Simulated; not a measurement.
Cf9+, configuration [Hg] 5f7 6p2. Method: Dirac Kohn-Sham, exchange-only PBE, spin-unpolarised, spherical densities, finite nucleus; open shells fill j = l - 1/2 first; Fermi nuclear charge, rms radius 5.84 fm (estimated from 0.836 A^(1/3) + 0.57 fm); computed with a radial shooting solver on a logarithmic mesh with Libxc functionals.

Normalised radial functions P(r) = r R(r) (large component), r in bohr:

r	5p3/2	6p3/2	6d3/2
0.00092	0.0034	0.0016	0.0000
0.001237	0.0058	0.0027	0.0001
0.001663	0.0099	0.0047	0.0001
0.002236	0.0168	0.0079	0.0003
0.002982	0.0277	0.0130	0.0005
0.004009	0.0456	0.0214	0.0010
0.00539	0.0739	0.0347	0.0020
0.007247	0.1166	0.0547	0.0040
0.009666	0.1758	0.0825	0.0078
0.013	0.2555	0.1199	0.0154
0.01747	0.3463	0.1623	0.0294
0.0233	0.4208	0.1971	0.0535
0.03133	0.4342	0.2030	0.0933
0.04212	0.3161	0.1468	0.1492
0.05664	0.0246	0.0094	0.2099
0.07554	-0.3572	-0.1694	0.2405
0.1016	-0.6020	-0.2807	0.1879
0.1365	-0.3780	-0.1680	0.0127
0.1836	0.3135	0.1605	-0.2246
0.2448	0.8436	0.3898	-0.3308
0.3292	0.4982	0.1749	-0.1336
0.4426	-0.6153	-0.3625	0.2796
0.595	-1.4188	-0.5512	0.5018
0.7936	-1.2597	-0.0331	0.2238
1.067	-0.6100	0.7390	-0.4071
1.435	-0.1618	1.0102	-0.8737
1.913	-0.0226	0.6869	-0.8328
2.572	-0.0012	0.2444	-0.4397
3.459	0.0000	0.0396	-0.1156
4.65	0.0000	0.0024	-0.0128

5p3/2: eigenvalue -371.97 eV, 3 radial nodes at r = 0.0578, 0.163, 0.380 bohr, <r> = 0.686 bohr, 90 % of the charge inside 0.974 bohr. 6p3/2 (empty): eigenvalue -132.82 eV, 4 radial nodes at r = 0.0575, 0.161, 0.364, 0.803 bohr, <r> = 1.46 bohr, 90 % of the charge inside 2.05 bohr. 6d3/2 (empty): eigenvalue -99.711 eV, 3 radial nodes at r = 0.139, 0.364, 0.888 bohr, <r> = 1.72 bohr, 90 % of the charge inside 2.43 bohr.

Time and hardware: the run behind this took 0.2 s of wall time on one thread (processor not recorded).
